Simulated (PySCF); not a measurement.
An unknown is described by computed data only.

Elements present: C, F, H and O. Monoisotopic mass: 114.0292 u.

| Quantity | Value |
| --- | --- |
| 13C NMR | chemical shifts (computed TMS as zero) by class: 130.7 (1 C), 67.4 (1 C), 16.3 (1 C) ppm [GIAO PBE0/pcSseg-1] |
| Polarisability | 45.4 au [CAM-B3LYP/def2-SVPD] |
| UV, strongest line | among the 8 lowest singlet transitions: S7 at 10.88 eV (114 nm, f = 0.064) [TDDFT CAM-B3LYP/def2-SVPD] |
| Rotational structure | rotational constants A, B, C: 5.085, 1.642, 1.609 GHz [GFN2-xTB] |
| Dipole | 3.09 D [CAM-B3LYP/def2-SVPD] |
| Couplings | largest of the computed one-bond spin–spin couplings (means over like bonds): 19F–13C -325.0 (×3), 13C–1H +153.3 (×2), 13C–1H +134.8 (×3), 13C–13C +39.1, 17O–13C +21.5, 17O–13C +20.1 Hz [B3LYP/pcJ-1, spin–dipole term left out for some pairs] |

The electronic properties come from PySCF, for the isolated species, density fitting. Levels stand in brackets. Geometry: GFN2-xTB, one conformer, isolated molecule. NMR values are class means; diastereotopic atoms form classes of their own.

Task: Which formula fits the mass and the elements?

Result: C3H5F3O (calculated 114.0292). No other formula that holds each of these elements comes within 0.0003 u with a fitting electron parity and a possible valence count.

Task: Propose a structure and show how it fits.

Result: Numbering: `[CH3:1][CH2:2][O:3][C:4]([F:5])([F:6])[F:7]`. Its formula, C3H5F3O, gives 0 degrees of unsaturation, so no ring and no π bond. 3 carbons fall into 3 classes; from least to most shielded: CF3 carbon [C4] (130.7 ppm), sp3 carbon bound to oxygen [C2] (67.4 ppm), methyl carbon [C1] (16.3 ppm). The couplings run between: -325.0 Hz, fluorine of a CF3 group [F5] and CF3 carbon [C4] (with 2 like pairs); +153.3 Hz, sp3 carbon bound to oxygen [C2] and its hydrogen (with 1 like pair); +134.8 Hz, methyl carbon [C1] and its hydrogen (with 2 like pairs); +39.1 Hz, methyl carbon [C1] and sp3 carbon bound to oxygen [C2]; +21.5 Hz, ether oxygen [O3] and sp3 carbon bound to oxygen [C2]; +20.1 Hz, ether oxygen [O3] and CF3 carbon [C4]. The optimised geometry has point group Cs and is an asymmetric top. Structure: `CCOC(F)(F)F`. Computed isomers that give other values at the same levels: `C[C@H](O)C(F)(F)F` (rotational constant A: 3.536 GHz; this holds for the one conformer computed); `OCCC(F)(F)F` (smallest rotational constant: 1.438 GHz; this holds for the one conformer computed); `COCC(F)(F)F` (rotational constant A: 4.559 GHz; this holds for the one conformer computed). The assignments are read from this structure; whether some other isomer fits the data as well wasn't checked.

Shape of the structure used: `[CH3:1][CH2:2][O:3][C:4]([F:5])([F:6])[F:7]`: C1–C2–O3–C4 180°, C2–O3–C4–F5 -60°.

Time and hardware: 6 timed runs behind this (inputs of 12 atoms) took 11 to 33 s of wall time each (median 24 s), on one thread (processor not recorded). For example: PBE0/pcSseg-1 NMR shielding, 11 s; TDDFT B3LYP/def2-SVPD, 21 s; TDDFT CAM-B3LYP/def2-SVPD (2 runs), 26 to 32 s each; B3LYP/pcJ-1 indirect spin-spin coupling, 33 s. This isn't a like-for-like benchmark.
